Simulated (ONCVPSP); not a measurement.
What one change does to a pseudopotential (radium (Ra), ONCV)

| Item | Value |
| --- | --- |
| Element | Ra (Z = 88) |
| Generator | ONCVPSP 4.0.1 |
| Type | optimised norm-conserving Vanderbilt (ONCV) |
| Functional | PBEsol |
| Relativity | fully relativistic |
| Frozen core | [Xe] 4f14 5d10 |
| Valence charge | 10 |
| Reference configuration | 6s2 6p6 7s1 (charge +1) |
| Partial waves | 6s+7s: rc 3.10 bohr, ncon 4, nbas 9, qcut 3.3 1/bohr, 2 projectors; 6p: rc 3.45 bohr, ncon 4, nbas 8, qcut 4.4 1/bohr, 2 projectors, debl 0.4 Ha; d scattering state at 0.14 Ha: rc 3.50 bohr, ncon 3, nbas 6, qcut 3 1/bohr, 2 projectors, debl 1.2 Ha |
| Local potential | polynomial inside 2.25 bohr (lpopt 5, dvloc0 0 Ha) |
| Core correction | polynomial model core, fcfact 0.35 |

Open shells are filled in proportion to 2j + 1.

In the p channel the program set the typed energies aside and used -0.761, 0.250 Ha (j = l + 1/2; the other j can differ). In the d channel the program set the typed energies aside and used 0.050, 1.250 Ha (j = l + 1/2; the other j can differ).

Change: s: rc 2.14; local potential polynomial inside 2.14 bohr (lpopt 5, dvloc0 0 Ha).

Cutoffs: the cutoffs (Ha) at which the residual kinetic energy of the hardest occupied pseudo-wave falls to 1 and 0.1 mHa per electron; they do not see the model core or the augmentation charge, which bear on the density cutoff. Errors are all-electron minus pseudo energies relative to the spin-unpolarised reference configuration.

Q: How do hardness, ghosts and transferability respond?

A: The potential gets harder (4.7 Ha and 5.8 Ha → 32 Ha and 52 Ha); the lowest positive-energy flag moves from s at 37.8 eV to none; of the 4 tests that both files solve, the error grows in 0 and shrinks in 1 by more than 15 % and 0.3 meV (median size 0.7 → 0.4 meV); neither file shows a bound ghost. A smaller radius makes the pseudo-wave follow the all-electron one further in, where it bends more sharply, so more plane waves are needed.

```csv
quantity,base,changed
"cutoff, loose",4.7 Ha,32 Ha
"cutoff, tight",5.8 Ha,52 Ha
loose cutoff by channel,"s 3.1 Ha, p 4.7 Ha","s 32 Ha, p 4.7 Ha"
bound ghosts,none,none
GHOST(+) flags under 300 eV,s at 37.8 eV,none
"error for 6s2 6p6 7s2, meV [ΔE -5.47 eV]",-0.6,-0.3
"error for 6s2 6p6 7s0, meV [ΔE 10.06 eV]",-2.3,-0.4
"error for 6s2 6p6 7s1.5, meV [ΔE -3.29 eV]",-0.2,-0.1
"error for 6s2 6p6 6d0.5 7s1.5, meV [ΔE -4.47 eV]",+0.8,+0.6
p3/2: phases at 3.51 bohr within 0.05 rad from the reference energy up to (Ha; the scan ends near 5),2.0,2.0
p1/2: phases at 3.51 bohr within 0.05 rad from the reference energy up to (Ha; the scan ends near 5),1.8,1.8
d5/2: phases at 3.55 bohr within 0.05 rad from the reference energy up to (Ha; the scan ends near 5),3.0,3.0
d3/2: phases at 3.55 bohr within 0.05 rad from the reference energy up to (Ha; the scan ends near 5),3.1,3.1
"rms error of d²Exc/dni dnj with the model core, mHa",1.55,1.99
```

Run times: of two timed runs behind this, the shorter needed 9.4 s of wall time and the longer 9.5 s, on one thread (processor not recorded).
